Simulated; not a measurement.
`C[CH2][GeH]` + `N[SiH2]B(O)Cl` → `C[CH2][Ge][NH2]` + `OB([SiH3])Cl`  (redistribution)

Computed with an electronic-structure code on PBE0-D4/def2-TZVP structures; ΔE is electronic, products minus reactants. CCSD(T)/CBS is the MP2 limit (def2-TZVPP, def2-QZVPP) plus CCSD(T) − MP2 in def2-TZVPP, frozen cores. DFT in def2-TZVPP. For Ge outer-core shells are correlated without core-valence functions, which leaves a few kJ/mol of doubt a bond. Scalar relativity is left out up to krypton. One conformer a species, not always the lowest.

```tsv
species	PBE0 energy (Eh)
`C[CH2][GeH]`	-2156.44282
`N[SiH2]B(O)Cl`	-907.27902
`C[CH2][Ge][NH2]`	-2211.81171
`OB([SiH3])Cl`	-851.92829
```

**Question.** Work out ΔE.

**Answer.** ΔE = (-2211.81171) + (-851.92829) − (-2156.44282) − (-907.27902) = -0.01816 Eh = -47.7 kJ/mol. CCSD(T)/CBS gives -49.2 kJ/mol.

Largest T1 diagnostic among the species: 0.013.

In def2-TZVPP, CCSD(T) changes the Hartree–Fock value by −18.5 kJ/mol (the triples alone add −4.3 kJ/mol) and MP2 changes it by −22.3 kJ/mol. From PBE to PBE0 (25 % exact exchange), in def2-TZVPP and without D4, ΔE moves by +7.0 kJ/mol.

Wall-clock times of runs on species here (8 to 11 atoms): PBE0-D4/def2-TZVPP single point (4 runs), 0.75 to 4.7 s each; PBE0-D4/def2-TZVP vibrational analysis (3 runs), 28 s to 1.8 min each. They ran on 2 to 4 threads of various AMD EPYC, Arm Neoverse and Intel Xeon processors. The hosts were shared, and the program was a development build.
